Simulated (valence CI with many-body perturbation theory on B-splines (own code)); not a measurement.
# Level structure of Hs94+

Level of theory: configuration interaction combined with many-body perturbation theory (CI+MBPT): four valence electrons over a frozen Dirac-Fock core [Ne], a basis of 11 s, 11 p, 10 d, 8 f, 5 g, 2 h functions for each j, with the one-electron correlation potential Σ1 (screened to all orders), the two-electron term Σ2, the three-electron term Σ3, Breit, model QED; selected single and double excitations, second order for the rest, scaled by the run's own slope (own B-spline code, finite nucleus).

The last digits are not significant, and no measured levels were compared; by estimate large intervals hold to a few tenths of a per cent, small ones and those within an open d or f shell to about a per cent. Among the levels kept, up to 690 cm⁻¹ of a level comes from second order outside the variational space, and about a tenth of that is noise between levels of different J, which matters for small intervals.

Levels 1 to 45 of 179, with energies above the lowest level, (3s^2 3p1/2^2) J=0. "Leading %" is the weight of the configuration and term that name the level; weights of strongly mixed levels are sums over their largest components and can fall short. In the jj column 3d3/2^4 stands for four electrons in 3d with j = 3/2. Lifetimes count E1, E2, E3, M1 and M2 decay at the calculated energies, and are blank where another channel may lead or the interval is too uncertain; long ones can be off by a factor of two.

```csv
No.,Configuration,Term,J,E (eV),Leading %,g,Lifetime,Leading jj
1,3s²3p²,³P,0,0.0,67,,,3s^2 3p1/2^2 (100 %)
2,3s²3p²,³P,1,2423.7,100,1.473,13.0 ps,3s^2 3p1/2 3p3/2 (100 %)
3,3s²3p²,¹D,2,2436.4,66,1.133,114 ps,3s^2 3p1/2 3p3/2 (100 %)
4,3s3p³,³P°,2,2743.1,48,1.452,12.6 ps,3s 3p1/2^2 3p3/2 (96 %)
5,3s3p³,¹P°,1,2776.0,22,1.020,72.9 fs,3s 3p1/2^2 3p3/2 (68 %)
6,3s²3p3d,³F°,2,2779.8,73,0.752,30.9 ps,3s^2 3p1/2 3d3/2 (97 %)
7,3s²3p3d,³D°,1,2870.3,34,0.912,4.64 fs,3s^2 3p1/2 3d3/2 (68 %)
8,3s3p²3d,³D,1,3108.0,49,0.460,6.77 ps,3s 3p1/2^2 3d3/2 (100 %)
9,3s3p²3d,³D,2,3121.2,30,1.076,5.99 ps,3s 3p1/2^2 3d3/2 (100 %)
10,3s²3p3d,³P°,2,3275.0,48,1.263,361 fs,3s^2 3p1/2 3d5/2 (99 %)
11,3s²3p3d,³F°,3,3279.6,46,1.080,429 fs,3s^2 3p1/2 3d5/2 (100 %)
12,3s3p²3d,³D,3,3595.7,39,1.308,421 fs,3s 3p1/2^2 3d5/2 (100 %)
13,3s3p²3d,³D,2,3620.7,27,1.030,395 fs,3s 3p1/2^2 3d5/2 (100 %)
14,3s²3p²,³P,2,4876.4,66,1.300,3.22 ps,3s^2 3p3/2^2 (99 %)
15,3s²3p²,¹S,0,4909.3,66,,3.96 ps,3s^2 3p3/2^2 (99 %)
16,3s3p³,³D°,2,5146.3,50,1.489,51.9 fs,3s 3p1/2 3p3/2^2 (93 %)
17,3s3p³,³D°,3,5178.9,95,1.287,75.9 fs,3s 3p1/2 3p3/2^2 (95 %)
18,3s3p³,³P°,0,5189.6,75,,55.9 fs,3s 3p1/2 3p3/2^2 (75 %)
19,3s3p³,¹D°,2,5208.7,44,1.105,25.4 fs,3s 3p1/2 3p3/2^2 (58 %)
20,3s3p³,³P°,1,5214.8,22,1.213,40.0 fs,3s 3p1/2 3p3/2^2 (65 %)
21,3s3p³,³P°,1,5241.9,36,1.300,7.29 fs,3s 3p1/2 3p3/2^2 (99 %)
22,3s²3p3d,³F°,3,5268.3,49,1.051,10.9 fs,3s^2 3p3/2 3d3/2 (95 %)
23,3s²3p3d,³P°,0,5289.8,75,,6.63 fs,3s^2 3p3/2 3d3/2 (75 %)
24,3s²3p3d,³P°,1,5290.4,34,1.129,5.01 fs,3s^2 3p3/2 3d3/2 (65 %)
25,3s3p³,¹D°,2,5293.9,33,1.036,4.19 fs,3s^2 3p3/2 3d3/2 (51 %)
26,3s3p²3d,⁵F,2,5485.6,36,1.063,291 fs,3s 3p1/2 3p3/2 3d3/2 (90 %)
27,3s3p²3d,⁵D,0,5493.3,77,,1.44 ps,3s 3p1/2 3p3/2 3d3/2 (97 %)
28,3s3p²3d,⁵D,1,5496.3,47,1.070,360 fs,3s 3p1/2 3p3/2 3d3/2 (100 %)
29,3s3p²3d,⁵F,3,5505.7,39,1.089,309 fs,3s 3p1/2 3p3/2 3d3/2 (100 %)
30,3s3p²3d,³G,4,5534.2,33,1.108,3.76 ps,3s 3p1/2 3p3/2 3d3/2 (99 %)
31,3p⁴,³P,2,5538.4,32,1.251,37.7 fs,3s 3p1/2 3p3/2 3d3/2 (50 %)
32,3s3p²3d,³F,2,5553.3,48,0.897,23.5 fs,3s 3p1/2 3p3/2 3d3/2 (82 %)
33,3p⁴,¹S,0,5564.8,35,,33.6 fs,3p1/2^2 3p3/2^2 (52 %)
34,3s3p²3d,¹F,3,5571.4,27,1.070,9.44 fs,3s 3p1/2 3p3/2 3d3/2 (100 %)
35,3s3p²3d,³D,1,5580.7,23,1.184,8.78 fs,3s 3p1/2 3p3/2 3d3/2 (100 %)
36,3s3p²3d,³F,3,5583.5,26,1.069,9.23 fs,3s 3p1/2 3p3/2 3d3/2 (100 %)
37,3s3p²3d,³D,1,5585.6,39,1.175,8.80 fs,3s 3p1/2 3p3/2 3d3/2 (100 %)
38,3s3p²3d,³D,2,5595.1,16,1.208,6.14 fs,3s 3p1/2 3p3/2 3d3/2 (81 %)
39,3s²3d²,³F,2,5627.0,23,0.984,4.58 fs,3s 3p1/2 3p3/2 3d3/2 (47 %)
40,3s3p²3d,³D,1,5635.6,35,0.995,4.46 fs,3s 3p1/2 3p3/2 3d3/2 (100 %)
41,3s²3d²,³P,0,5641.7,25,,5.66 fs,3s^2 3d3/2^2 (39 %)
42,3s²3d²,³F,2,5690.4,31,0.894,3.07 fs,3s 3p1/2 3p3/2 3d3/2 (49 %)
43,3s²3p3d,³F°,4,5690.9,99,1.220,8.05 ps,3s^2 3p3/2 3d5/2 (99 %)
44,3s²3p3d,¹D°,2,5708.8,45,1.190,481 fs,3s^2 3p3/2 3d5/2 (99 %)
45,3s²3d²,³P,0,5731.3,33,,2.80 fs,3s^2 3d3/2^2 (53 %)
```

The ionisation energy to 3s²3p ²P°1/2 of the next ion comes out as 17464 eV (NIST: 17500 ± 400 eV (theoretical)). All 179 levels together are meant to be complete up to 8727.7 eV.

Time and hardware: the calculation behind this needed 2.4 min (wall time) on one thread of Arm Neoverse V1. The host was shared with other jobs.
